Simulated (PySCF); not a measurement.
The group X on SiH2Cl-X is varied. All species are isolated molecules in the gas phase. One relaxed conformer stands for each flexible species; it need not be the lowest. Strings in code marks are SMILES.

Level of theory: PBE-D3(BJ)/def2-TZVP // PBE0-D4/def2-TZVP (PySCF). Delta-SCF ions had no search for a lower state. Excitations are Tamm–Dancoff values on a coarser integration grid. The basis has no diffuse functions, so Rydberg states are missing or too high.

```csv
species,S1–T1 gap (TDA) (eV),vertical ionisation energy (Delta-SCF) (eV),S1 excitation (TDA) (eV)
X = methyl (`[SiH2](Cl)C`),0.38,–,(withheld)
X = isopropyl (`CC(C)[SiH2]Cl` (C–C–Si–Cl torsion 177°)),(withheld),9.68,6.54
X = chloro,0.31,10.78,6.94
X = methoxy,0.22,–,6.44
X = formyl (`[SiH2](Cl)C=O` (O–C–Si–Cl torsion 180°)),0.74,9.42,3.12
X = acetyl (`CC(=O)[SiH2]Cl` (O–C–Si–Cl torsion 180°)),0.71,(withheld),(withheld)
"X = carboxy (`O=C(O)[SiH2]Cl` (Si–C–O–H torsion -180°, O–C–Si–Cl torsion 179°))",(withheld),9.89,(withheld)
X = silyl (`[SiH3][SiH2]Cl`),0.64,9.91,5.88
X = borono (`[SiH2](B(O)O)Cl`),0.70,9.81,5.65
X = carbamoyl (`C(=O)(N)[SiH2]Cl` (O–C–Si–Cl torsion 180°)),0.67,9.21,(withheld)
X = isocyano (`[C-]#[N+][SiH2]Cl`),1.30,–,(withheld)
X = AlH2 (`[AlH2][SiH2]Cl`),0.64,9.27,3.64
```

Question: Complete the blanks.

Answer: 
- X = methyl (`[SiH2](Cl)C`), S1 excitation (TDA) (eV): 7.09
- X = isopropyl (`CC(C)[SiH2]Cl` (C–C–Si–Cl torsion 177°)), S1–T1 gap (TDA) (eV): 0.30
- X = acetyl (`CC(=O)[SiH2]Cl` (O–C–Si–Cl torsion 180°)), vertical ionisation energy (Delta-SCF) (eV): 9.00
- X = acetyl (`CC(=O)[SiH2]Cl` (O–C–Si–Cl torsion 180°)), S1 excitation (TDA) (eV): 3.46
- X = carboxy (`O=C(O)[SiH2]Cl` (Si–C–O–H torsion -180°, O–C–Si–Cl torsion 179°)), S1–T1 gap (TDA) (eV): 0.68
- X = carboxy (`O=C(O)[SiH2]Cl` (Si–C–O–H torsion -180°, O–C–Si–Cl torsion 179°)), S1 excitation (TDA) (eV): 4.88
- X = carbamoyl (`C(=O)(N)[SiH2]Cl` (O–C–Si–Cl torsion 180°)), S1 excitation (TDA) (eV): 4.67
- X = isocyano (`[C-]#[N+][SiH2]Cl`), S1 excitation (TDA) (eV): 6.15
